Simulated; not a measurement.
The darmstadtium ion Ds55+, 55 electrons, occupied as [Kr] 4d10 4f9 (not the ground configuration). Method: scalar-relativistic Kohn-Sham, PBE, spin-polarised, spherical densities, point nucleus; open shells are filled with parallel spins first (spin-orbit coupling, left out, can overturn this in heavy ions); computed with a radial shooting solver on a logarithmic mesh with Libxc functionals.

Radial electron density D(r) = 4 pi r^2 rho(r):

| r (bohr) | D(r) (e/bohr) | spin D(r) |
|---|---|---|
| 0.0009653 | 61.31 | -0.000645 |
| 0.001097 | 69.24 | -0.000721 |
| 0.001247 | 77.86 | -0.000801 |
| 0.001417 | 87.15 | -0.000884 |
| 0.001598 | 96.38 | -0.000964 |
| 0.001816 | 106.7 | -0.00105 |
| 0.002064 | 117.3 | -0.00113 |
| 0.002346 | 127.9 | -0.00121 |
| 0.002645 | 137.6 | -0.00127 |
| 0.003006 | 147.4 | -0.00133 |
| 0.003417 | 156.2 | -0.00139 |
| 0.003883 | 163.5 | -0.00143 |
| 0.004378 | 168.6 | -0.00147 |
| 0.004976 | 171.7 | -0.00152 |
| 0.005656 | 172.3 | -0.00160 |
| 0.006428 | 170.2 | -0.00174 |
| 0.007247 | 166.1 | -0.00197 |
| 0.008237 | 160.0 | -0.00235 |
| 0.009362 | 153.1 | -0.00295 |
| 0.01064 | 147.1 | -0.00382 |
| 0.012 | 143.7 | -0.00492 |
| 0.01363 | 144.2 | -0.00638 |
| 0.0155 | 150.1 | -0.00806 |
| 0.01761 | 161.9 | -0.00975 |
| 0.01986 | 177.4 | -0.0110 |
| 0.02257 | 196.2 | -0.0113 |
| 0.02565 | 213.7 | -0.00940 |
| 0.02916 | 225.4 | -0.00339 |
| 0.03287 | 228.0 | 0.00918 |
| 0.03736 | 220.8 | 0.0365 |
| 0.04246 | 206.0 | 0.0914 |
| 0.04826 | 189.7 | 0.200 |
| 0.05441 | 180.0 | 0.391 |
| 0.06185 | 180.9 | 0.765 |
| 0.07029 | 193.5 | 1.43 |
| 0.07989 | 210.7 | 2.55 |
| 0.09007 | 220.4 | 4.19 |
| 0.1024 | 214.6 | 6.72 |
| 0.1164 | 191.1 | 10.1 |
| 0.1322 | 159.8 | 14.2 |
| 0.1491 | 136.9 | 18.2 |
| 0.1695 | 129.3 | 21.9 |
| 0.1926 | 136.4 | 24.2 |
| 0.2189 | 144.3 | 24.0 |
| 0.2468 | 139.2 | 21.6 |
| 0.2805 | 115.8 | 17.1 |
| 0.3188 | 80.82 | 11.7 |
| 0.3624 | 46.48 | 6.90 |
| 0.4086 | 22.90 | 3.57 |
| 0.4643 | 8.646 | 1.46 |
| 0.5278 | 2.549 | 0.476 |
| 0.5998 | 0.5703 | 0.120 |
| 0.6763 | 0.1060 | 0.0251 |
| 0.7686 | 0.01263 | 0.00341 |
| 0.8736 | 0.001027 | 0.000315 |

D(r) has 4 maxima, at r = 0.00543, 0.0321, 0.0923, 0.224 bohr, and minima at 0.0127, 0.0575, 0.168 bohr, inside which lie 1.79, 10.61, 30.41 electrons.

Run time: the calculation behind this needed 0.27 s of wall time on one thread (processor not recorded).
